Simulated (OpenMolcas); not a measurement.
# At⁺: effect of the basis set

```
Program             : OpenMolcas
Method              : RASSCF
Active space        : 6 electrons in 9 orbitals (RAS2 6s 6p; RAS3 6d, at most 2 electrons)
State averaging     : 2S+1 = 3 even, 3 roots; 2S+1 = 1 even, 6 roots; 2S+1 = 3 odd, 3 roots; 2S+1 = 1 odd, 3 roots
Spin-orbit coupling : state interaction with AMFI integrals over the reference wave functions, term energies averaged over their components
```

A. ANO-R2 [8s7p5d3f1g], X2C, finite nucleus; cost roughly 40 core-seconds
B. ANO-RCC-VTZP [8s7p5d3f2g], DKH2, point nucleus; cost roughly 30 core-seconds
C. ANO-RCC-VQZP [9s8p6d4f3g], DKH2, point nucleus; cost of the order of 29 core-seconds

Energies in eV above 6s² 6p⁴ ³P₂.

```json
{"Level": "6s² 6p⁴ ³P₂", "A": "0.0000", "B": "0.0000", "C": "0.0000"}
{"Level": "6s² 6p⁴ ³P₀ [59 %]", "A": "1.2384", "B": "1.2422", "C": "1.2445"}
{"Level": "6s² 6p⁴ ³P₁", "A": "2.4573", "B": "2.4817", "C": "2.4969"}
{"Level": "6s² 6p⁴ ¹D₂", "A": "3.3792", "B": "3.4021", "C": "3.4174"}
{"Level": "6s² 6p⁴ ¹S₀ [59 %]", "A": "6.5278", "B": "6.5720", "C": "6.6036"}
```

Among A to C the level of the table that moves most is 6s² 6p⁴ ¹S₀ [59 %], by 610 cm-1 (lowest in A, highest in C).

The run also gave levels led by 6s² 6p³ 6d, which use shells meant for correlation; these and all levels above them are left out. Spin-orbit splittings of 6p shells tend to come out small when the coupling is added on scalar orbitals. Only configurations of the active space appear. Levels that lie high or do not pair safely by name in every column are left out.

A share in square brackets marks a mixed level and gives the weight of the term that names it, the lowest over the columns.
